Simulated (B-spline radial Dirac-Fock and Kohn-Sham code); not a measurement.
**Photoionisation of californium ions at Ag Lα (2984.4 eV)**

Calculated with a B-spline atomic structure program, using Dirac-Hartree-Slater photoionisation with all multipoles and Dirac-Fock thresholds. Cross sections in kb; a dash marks an empty subshell or a threshold above the photon energy.

```
 ion  configuration  total  4p1/2  4p3/2    5s  5p1/2  5d5/2
  Cf  [Rn] 5f10 7s2  401.4   12.9   45.3  4.00   4.24   17.2
Cf³⁺       [Rn] 5f9  401.5   12.9   45.3  4.01   4.24   17.3
Cf⁷⁺       [Rn] 5f5  401.6   12.9   45.3  4.04   4.29   18.0
```
